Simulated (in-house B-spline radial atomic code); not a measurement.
Whole-atom quantities along the 31-electron series, configuration [Ar] 3d10 4s2 4p1. Computed with a B-spline radial code for spherical atoms: non-relativistic Hartree-Fock, average of the configuration, point nuclei.

This level leaves out relativity, spin-orbit splitting included, which matters for heavy ions.

```csv
ion,Z,E/Z² (Eh),Σ<r²> (bohr²),n(0)/Z³ (bohr⁻³),Lamb diamagnetic shielding (ppm),repulsion over attraction
Md70+,101,-2.7002,0.66327,0.72565,10343.6,0.063971
No71+,102,-2.7038,0.64803,0.72587,10453.4,0.063382
Lr72+,103,?,?,?,?,?
Rf73+,104,-2.7109,0.61911,0.7263,10673.1,0.062236
Db74+,105,?,?,?,?,?
Sg75+,106,-2.7177,0.59208,0.72671,10892.8,0.06113
```

(1) Fill in the row of Lr72+.

(2) Fill in the row of Db74+.

(3) With what power of Z does the column «Σ<r²> (bohr²)» change over this range?

Results:

(1) E/Z² (Eh): -2.7074; Σ<r²> (bohr²): 0.63332; n(0)/Z³ (bohr⁻³): 0.72609; Lamb diamagnetic shielding (ppm): 10563.3; repulsion over attraction: 0.062804.

(2) E/Z² (Eh): -2.7143; Σ<r²> (bohr²): 0.60536; n(0)/Z³ (bohr⁻³): 0.7265; Lamb diamagnetic shielding (ppm): 10782.9; repulsion over attraction: 0.061678.

(3) A fit of the logarithm of its size against log Z from Z = 101 to 106 has slope -2.35. Unscreened non-relativistic hydrogenic orbitals would give -2.

Run times: 6 timed runs behind this took 0.04 to 0.07 s of wall time each (median 0.07 s), on one thread (processor not recorded).
